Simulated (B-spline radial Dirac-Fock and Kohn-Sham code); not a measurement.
Fr: eigenvalues, ΔSCF and the reference

System: atomic francium in the configuration [Rn] 7s1.

The density-functional columns are spherical, spin-unpolarised Dirac-Kohn-Sham results without Breit or QED terms: −ε is minus the orbital energy of the initial state and ΔSCF the difference of two total energies, and "half-occupied" is minus the orbital energy with half an electron removed (Slater transition state). The reference in the last column comes from multi-electron Dirac-Fock with separately optimised hole states, Breit and Lamb-shift corrections added in first order. All numbers are from a radial B-spline solver, in eV; a selection of levels is shown. The Kohn-Sham columns are given as differences from the reference. For the 1s level of heavy atoms much of the gap between ΔSCF and the reference is the Breit and QED part, -605.4 eV here; for other levels the error of the functional can be larger.

| level | LDA −ε − DF | LDA half-occupied − DF | PBE −ε − DF | PBE ΔSCF − DF | Dirac-Fock |
| --- | --- | --- | --- | --- | --- |
| 1s | -106.4 | +598.1 | -30.1 | +675.7 | 101130.7 |
| 2s | -180.8 | -47.8 | -168.7 | -35.9 | 18646.8 |
| 2p1/2 | -116.3 | +57.3 | -110.4 | +63.2 | 17907.1 |
| 2p3/2 | -146.8 | -7.7 | -143.9 | -4.9 | 15031.8 |
| 3s | -107.3 | -67.4 | -104.0 | -64.1 | 4661.1 |
| 3p1/2 | -85.0 | -41.7 | -83.5 | -40.3 | 4328.7 |
| 3p3/2 | -85.5 | -47.8 | -84.9 | -47.2 | 3670.1 |
| 3d3/2 | -61.6 | -15.9 | -61.7 | -15.9 | 3138.4 |
| 3d5/2 | -63.9 | -20.2 | -64.0 | -20.3 | 3003.2 |
| 4s | -62.7 | -44.8 | -61.1 | -43.0 | 1163.2 |
| 4p1/2 | -53.0 | -35.0 | -52.2 | -34.1 | 1015.8 |
| 4p3/2 | -52.1 | -35.5 | -51.2 | -34.6 | 847.8 |
| 4d3/2 | -38.0 | -21.5 | -37.8 | -21.2 | 609.8 |
| 4d5/2 | -37.9 | -21.7 | -37.6 | -21.4 | 578.6 |
| 4f5/2 | -17.6 | -1.2 | -17.9 | -1.4 | 265.2 |
| 4f7/2 | -17.8 | -1.7 | -18.1 | -1.9 | 257.8 |
| 5s | -22.8 | -13.5 | -22.9 | -13.7 | 243.4 |
| 5p1/2 | -17.5 | -8.6 | -17.8 | -8.9 | 187.3 |
| 5p3/2 | -17.9 | -9.7 | -17.9 | -9.7 | 151.7 |
| 5d3/2 | -7.4 | -0.1 | -7.5 | -0.2 | 67.72 |
| 5d5/2 | -7.4 | -0.3 | -7.5 | -0.3 | 62.72 |
| 6p1/2 | -3.5 | +0.9 | -3.7 | +0.7 | 19.24 |
| 6p3/2 | -3.2 | +0.8 | -3.3 | +0.6 | 14.32 |
| 7s | -1.2 | +0.6 | -1.4 | +0.4 | 3.58 |

For the outermost level NIST gives 4.072741 eV (measured); the differences from it are LDA −ε -1.74, LDA half-occupied +0.11, PBE −ε -1.90, PBE ΔSCF -0.04, Dirac-Fock -0.49 eV.

Values without a named source are computed, but for edge energies of neutral atoms, which are taken from tables.
